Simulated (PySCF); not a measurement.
CHCl2F3Si. Atoms are numbered in the order given.

```xyz
8

Si     0.5166     0.5805     0.0000
Cl     1.4085    -0.1601     1.6772
Cl     1.4085    -0.1601    -1.6772
C     -1.3065    -0.0300     0.0000
F     -1.4028    -1.3664     0.0000
F     -1.9555     0.4300    -1.0855
F     -1.9555     0.4300     1.0855
H      0.5427     2.0550     0.0000
```

Coordinates come from a ωB97X-D3(BJ)/def2-SVP optimisation.

These are PySCF with r2SCAN/def2-TZVP values and carry that method's errors.

ESP charges are fitted to the potential on shells at 1.4 to 2.0 van der Waals radii. Atomic charges (e):

```
atom  ESP fit  meta-Löwdin    IAO
----  -------  -----------  -----
Si1     -0.05          ___   0.95
Cl2     -0.01          ___  -0.28
Cl3     -0.01          ___  -0.28
C4       0.39          ___   0.55
F5      -0.14        -0.26  -0.27
F6      -0.13        -0.27  -0.28
F7      -0.13        -0.27  -0.28
H8       0.09        -0.08  -0.12
```

Complete the blanks. (Estimate from the structure and the level; the computed values follow.)


- Si1, meta-Löwdin: 0.82
- Cl2, meta-Löwdin: -0.25
- Cl3, meta-Löwdin: -0.25
- C4, meta-Löwdin: 0.56

Computed Mayer and Wiberg (Löwdin basis) orders of the bonds:
```csv
bond,Mayer,Wiberg
Si1–Cl2,1.21,1.90
Si1–Cl3,1.21,1.90
Si1–C4,0.91,0.99
C4–F5,1.10,1.79
C4–F6,1.08,1.77
C4–F7,1.08,1.77
Si1–H8,0.92,0.91
```
